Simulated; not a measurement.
Reactions of FHSi, SMILES `F[SiH]`.

Calculated with an electronic-structure code (gas phase, PBE0-D4/def2-TZVP geometries, no zero-point term in ΔE). CCSD(T)/CBS adds triple-zeta CCSD(T) − MP2 to the extrapolated MP2 energy (def2 sets, frozen cores). Small cases extrapolate CCSD(T) itself. Open shells (•) are unrestricted, without spin–orbit coupling. Spin–orbit coupling would lower the free atoms: a little for F, Si.

```json
{"reaction": "`F[SiH]` + CH₃OH → `CO[SiH]` + H–F", "CCSD(T)/CBS(def2) (kJ/mol)": "?"}
{"reaction": "`F[SiH]` → F• + H• + Si•", "CCSD(T)/CBS(def2) (kJ/mol)": "921"}
{"reaction": "`F[SiH]` + CH₃SH → `CS[SiH]` + H–F", "CCSD(T)/CBS(def2) (kJ/mol)": "22"}
{"reaction": "`F[SiH]` + H₂O → `O[SiH]` + H–F", "CCSD(T)/CBS(def2) (kJ/mol)": "?"}
{"reaction": "`F[SiH]` + `CNC` → `CN(C)[SiH]` + H–F", "CCSD(T)/CBS(def2) (kJ/mol)": "20"}
{"reaction": "`F[SiH]` + HCl → `[SiH]Cl` + H–F", "CCSD(T)/CBS(def2) (kJ/mol)": "25"}
{"reaction": "`F[SiH]` + `O[SiH3]` → `[SiH]O[SiH3]` + H–F", "CCSD(T)/CBS(def2) (kJ/mol)": "12"}
{"reaction": "`F[SiH]` → F• + `[SiH]`•", "CCSD(T)/CBS(def2) (kJ/mol)": "612"}
```

Fill in the missing values. (Best estimate.)

The calculation gave: `F[SiH]` + CH₃OH → `CO[SiH]` + H–F: +13.8 kJ/mol; `F[SiH]` + H₂O → `O[SiH]` + H–F: +24.2 kJ/mol.

Largest T1 diagnostic: 0.034, for `[SiH]`•, so its coupled-cluster energy is less sure.

Extrapolated directly: `F[SiH]` → F• + H• + Si•; `F[SiH]` + H₂O → `O[SiH]` + H–F; `F[SiH]` + HCl → `[SiH]Cl` + H–F; `F[SiH]` → F• + `[SiH]`•.

Wall times of runs on species here (2 to 11 atoms): PBE0-D4/def2-TZVP relaxation (15 runs), 0.65 to 25 s each; PBE0-D4/def2-TZVP vibrational analysis (15 runs), 0.8 to 84 s each. They ran on 2 to 4 threads of various AMD EPYC, Arm Neoverse and Intel Xeon processors (where recorded). Some hosts were shared, so the times are rough. The program was a development build.
